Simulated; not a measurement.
Species: B I. Configuration: [He] 2s2 3p1 (not the ground configuration). All-electron calculation, scalar-relativistic Kohn-Sham, B86b exchange with PBE correlation, spin-polarised, spherical densities, point nucleus; open shells are filled with parallel spins first. Program: a radial shooting solver on a logarithmic mesh with Libxc functionals.

Local quantities along the radius. ELF = 1/(1 + alpha^2) is the electron localisation function; alpha = (tau - tau_W)/tau_unif compares the Pauli kinetic energy density with that of the uniform gas (summed over spins). tau is taken from the large components.

```
   r/bohr * ELF (the largest magnitude, 1, reaches the edge; | marks zero)
  0.01449 |                                                      *
  0.01857 |                                                      *
   0.0238 |                                                      *
   0.0305 |                                                      *
  0.03908 |                                                      *
  0.05008 |                                                      *
  0.06418 |                                                      *
  0.08225 |                                                      *
   0.1054 |                                                      *
   0.1351 |                                                      *
   0.1731 |                                                      *
   0.2218 |                                                      *
   0.2842 |                                                      *
   0.3642 |                                                      *
   0.4667 |                                            *
   0.5981 |      *
   0.7664 | *
   0.9821 |           *
    1.259 |                                                  *
    1.613 |                                                      *
     2.05 |                                                      *
    2.627 |                                            *
    3.367 |*
    4.314 |*
    5.529 |              *
    7.085 |                         *
    9.079 |                      *
    11.63 |          *
    14.91 | *
    19.11 *
```

On this mesh the ELF has minima near r = 0.77, 3.8 bohr, which separate the shells, and maxima near 1.8 (1.00), 7.1 (0.47).

Timing: the run behind this took 0.15 s of wall time on one thread (processor not recorded).
